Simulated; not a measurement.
Ligand exchange: SiH(CH3)F2 + C2H8SiTe → Si(CH3)(SiH3)F2 + C2H6Te

Species: SiH(CH3)F2, singlet; C2H8SiTe `CC[Te][SiH3]`, singlet; Si(CH3)(SiH3)F2, singlet; C2H6Te `CC[TeH]`, singlet. The partners trade H for SiH3: Si–H and Te–SiH3 bonds give way to Si–SiH3 and Te–H.

Shapes, held fixed at every level: PBE0-D4/def2-TZVP. Flexible molecules stand in one conformer, not always the lowest. Programs: an electronic-structure code. The zero-point and thermal change to 298 K, harmonic and unscaled (PBE0-D4/def2-TZVP), is -4.7 kJ/mol.

(1) Estimate ΔH(298 K) of this reaction.

Results:

(1) The highest level, CCSD(T)/def2-TZVPP, gives ΔH(298 K) = +63.7 kJ/mol; the levels span +51.9 to +72.4. The column of differences is taken from that level and isn't an error. No measured value is set beside it here. For atoms past krypton def2 sets carry core potentials with scalar relativity. Outer-core shells of Te are correlated in most correlated rows, in sets that cover them unevenly. Core time is wall time times threads, on shared x86 and Arm servers, and rough.

```tsv
level	kind	ΔH(298 K) (kJ/mol)	less CCSD(T)/def2-TZVPP	core time (sum over the molecules)
SPW92/def2-TZVPP	LDA	+51.9	-11.8	21 s
PBE-D4/def2-TZVPP	GGA	+54.2	-9.5	36 s
B3LYP-D4/def2-TZVPP	global hybrid	+60.3	-3.4	66 s
r2SCAN0-D4/def2-TZVPP	global hybrid	+65.7	+2.0	70 s
B2PLYP/def2-TZVPP	double hybrid	+65.7	+2.0	79 s
MP2/def2-SVP	perturbation theory	+72.4	+8.7	–
CCSD(T)/def2-SVP	coupled cluster or CI	+62.6	-1.1	80 s
CCSD(T)/def2-TZVPP	coupled cluster or CI	+63.7	0.0	41 min
```

Cost: 32 timed runs behind this (inputs of 8 to 12 atoms) took 1.1 s to 7.5 min of wall time each (median 5.5 s), on 2 to 4 threads of AMD EPYC 7R13 or Arm Neoverse V1 (where recorded), plus one NVIDIA H100 GPU for one of the runs. Some hosts and some GPUs were shared, and the program was a development build.
